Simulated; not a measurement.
No4+, 98 electrons, occupied as [Rn] 5f10 7p2 (not the ground configuration).

Calculated with a radial shooting solver on a logarithmic mesh with Libxc functionals: scalar-relativistic Kohn-Sham, SCAN, spin-polarised, spherical densities, finite nucleus; open shells are filled with parallel spins first (spin-orbit coupling, left out, can overturn this in heavy ions); meta-GGA in the generalised Kohn-Sham scheme; Fermi nuclear charge, rms radius 5.9 fm (estimated from 0.836 A^(1/3) + 0.57 fm).

Energy parts (hartree):
total: -36541.1422
kinetic: 45163.3530
electron-nucleus: -94283.7565
Hartree: 13149.1486
exchange-correlation: -569.8872

Orbitals (lengths in bohr, moments of r in powers of bohr; r(90%) holds 90 % of the orbital's charge):
orbital  occ.  eigenvalue (hartree)      <r^2>  r(90%)       <r^4>
1s up       1             -5518.325  0.0001927  0.0218   1.106e-07
1s down     1             -5518.325  0.0001927  0.0218   1.106e-07
2s up       1             -1078.817   0.002835  0.0765  0.00001430
2s down     1             -1078.815   0.002835  0.0765  0.00001430
2p up       3             -859.1284   0.002706  0.0770  0.00001474
2p down     3             -859.1254   0.002706  0.0770  0.00001474
3s up       1             -283.6423    0.01822   0.186   0.0005028
3s down     1             -283.6191    0.01822   0.186   0.0005028
3p up       3             -223.8800    0.02051   0.199   0.0006588
3p down     3             -223.8525    0.02050   0.199   0.0006587
3d up       5             -180.0082    0.01729   0.188   0.0005193
3d down     5             -179.9825    0.01729   0.188   0.0005192
4s up       1             -78.64583    0.08231   0.386    0.009651
4s down     1             -78.62622    0.08232   0.386    0.009652
4p up       3             -59.16335    0.09916   0.426     0.01425
4p down     3             -59.14657    0.09914   0.426     0.01424
4d up       5             -42.36468     0.1072   0.450     0.01750
4d down     5             -42.34367     0.1072   0.450     0.01747
4f up       7             -25.65699     0.1006   0.451     0.01740
4f down     7             -25.62339     0.1005   0.451     0.01735
5s up       1             -20.28903     0.3327   0.767      0.1537
5s down     1             -20.18542     0.3318   0.766      0.1529
5p up       3             -14.01568     0.4286   0.875      0.2591
5p down     3             -13.88893     0.4282   0.876      0.2592
5d up       5              -8.15623     0.5655    1.02      0.4730
5d down     5              -8.02378     0.5674    1.02      0.4787
5f up       7              -2.73701     0.9983    1.41       1.749
5f down     3              -2.61652      1.017    1.43       1.829
6s up       1              -4.68848      1.484    1.63       3.091
6s down     1              -4.64395      1.498    1.64       3.147
6p up       3              -3.09539      2.187    1.98       6.843
6p down     3              -3.05412      2.187    1.99       6.794
7p up       2              -1.15805      10.22    4.22       141.1

The highest occupied level is 7p up at -31.512 eV. The density falls to 0.001 e/bohr^3 at r = 4.43 bohr. Spin moment in Bohr magnetons: 6.

Empty levels of this run are not shown, since the potential may be unsettled where no density lies.

The run behind this took 0.3 s of wall time on one thread (processor not recorded).
